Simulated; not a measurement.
Results of a calculation; reference values are marked as such.
Pu4+, configuration [Rn] 5f4.

Level of theory: Dirac Kohn-Sham, BP86, spin-unpolarised, spherical densities, finite nucleus; open shells are shared between the two j in proportion to 2j + 1; Fermi nuclear charge, rms radius 5.8948 fm (a radial shooting solver on a logarithmic mesh with Libxc functionals).

Energy parts (eV):
part                       energy
total                  -807356.56
kinetic                 998865.22
electron-nucleus      -2089097.43
Hartree                 296469.46
exchange-correlation    -13593.80

Orbitals (lengths in bohr, moments of r in powers of bohr; r(max) is where P^2 peaks):
orbital     occ.  eigenvalue (eV)      <r^2>      <r>    r(max)
1s1/2          2        -121924.9  0.0002466  0.01323  0.007817
2s1/2          2        -22994.02   0.003617  0.05470   0.04699
2p1/2          2        -22218.36   0.002477  0.04412   0.03331
2p3/2          4        -17956.30   0.003639  0.05463   0.04250
3s1/2          2        -5877.068    0.02341   0.1425    0.1327
3p1/2          2        -5517.521    0.02096   0.1336    0.1226
3p3/2          4        -4530.030    0.02705   0.1525    0.1409
3d3/2          4        -3954.302    0.02024   0.1313    0.1081
3d5/2          6        -3756.328    0.02186   0.1369    0.1130
4s1/2          2        -1547.822     0.1080   0.3092    0.2951
4p1/2          2        -1383.465     0.1074   0.3069    0.2907
4p3/2          4        -1123.203     0.1344   0.3439    0.3258
4d3/2          4        -859.9788     0.1330   0.3398    0.3132
4d5/2          6        -812.4250     0.1415   0.3507    0.3232
4f5/2          6        -466.2658     0.1334   0.3379    0.2735
4f7/2          8        -453.6383     0.1375   0.3432    0.2778
5s1/2          2        -379.4605     0.4575   0.6397    0.6096
5p1/2          2        -314.3229     0.4939   0.6632    0.6255
5p3/2          4        -250.8990     0.6175   0.7418    0.6973
5d3/2          4        -154.8136     0.7697   0.8236    0.7489
5d5/2          6        -145.3004     0.8214   0.8508    0.7720
6s1/2          2         -89.2134      2.128    1.382     1.281
6p1/2          2         -69.4419      2.580    1.519     1.386
6p3/2          4         -58.0123      3.291    1.718     1.566
5f5/2    1.71429         -43.6166      1.758    1.216    0.9595
5f7/2    2.28571         -42.3758      1.834    1.242    0.9770
6d3/2          0         -34.1818      5.499    2.213     1.962
6d5/2          0         -33.0073      5.846    2.282     2.027
7s1/2          0         -31.0748      9.571    2.938     2.765
7p1/2          0         -25.4137      12.27    3.323     3.110
7p3/2          0         -22.8414      15.02    3.679     3.482

The highest occupied level is 5f7/2 at -42.376 eV. The density falls to 0.001 e/bohr^3 at r = 3.36 bohr. Summed over all electrons, <r^2> = 46.85 bohr^2, which gives a Langevin (diamagnetic) susceptibility term of -37.1 x 10^-6 cm^3/mol. The electron density at the nucleus is 7.247e+06 e/bohr^3. For comparison, the ionisation energy in NIST's Atomic Spectra Database is 49 eV (theoretical). In exact Kohn-Sham theory the highest level is minus the ionisation energy, but local and semilocal functionals leave it too shallow, through self-interaction and a potential that decays too fast; potentials with the right tail come closer.

Beside tabulated values, note that spin-unpolarised runs miss the spin-polarisation part of the exchange energy of open shells.

The run behind this took 0.29 s of wall time on one thread of Arm Neoverse N1. The host was shared with other jobs.
